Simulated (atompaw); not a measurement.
# Cf (Z = 98): PAW (atompaw) pseudisation with PBE, scalar-relativistic reference atom.

* Element: californium
* Generator: atompaw 4.2.0.5
* Type: PAW
* Functional: PBE
* Relativity: scalar-relativistic
* Frozen core: [Xe] 4f14
* Valence charge: 30
* Reference configuration: 5d10 5f9 6s2 6p6 6d1 7s2 7p0
* Partial waves: 6s (bound): rc 1.45 bohr; 7s (bound): rc 3.00 bohr; 6p (bound): rc 2.55 bohr; 7p (bound, empty): rc 3.00 bohr; 5d (bound): rc 1.45 bohr; 6d (bound): rc 3.00 bohr; 5f (bound): rc 1.05 bohr; 5f channel at 1 Ry: rc 1.05 bohr
* Local potential: ultrasoft scheme with l = 4 at -0.5 Ry, radius 2.65 bohr
* Core correction: smooth core density matched at 2.60 bohr
* Augmentation charge: sinc compensation charge, radius 2.20 bohr; PAW radius 3.00 bohr; waves and projectors: custom rrkj gramschmidtortho

All-electron outer shells of the reference configuration (PBE, scalar-relativistic, ld1.x):

| shell | level (eV) | outermost node (bohr) | outermost maximum (bohr) |
| --- | --- | --- | --- |
| 5s | -408.03 | 0.34 | 0.56 |
| 5p | -267.64 | 0.37 | 0.63 |
| 5d | -131.68 | 0.39 | 0.71 |
| 6s | -60.13 | 0.69 | 1.18 |
| 6p | -27.11 | 0.79 | 1.42 |
| 5f | -8.32 | 0.38 | 0.86 |
| 7s | -4.69 | 1.54 | 3.13 |
| 6d | -1.81 | 0.94 | 2.20 |
| 7p | -1.10 | 2.00 | 4.72 |

Question: Does this generation succeed?

Answer: No. atompaw 4.2.0.5 stopped with "atompaw: The overlap operator has at least one negative eigenvalue!": the overlap operator built from these waves and projectors is not positive definite.

Run time: the atompaw run behind this lasted 11 s of wall time on one thread (processor not recorded).
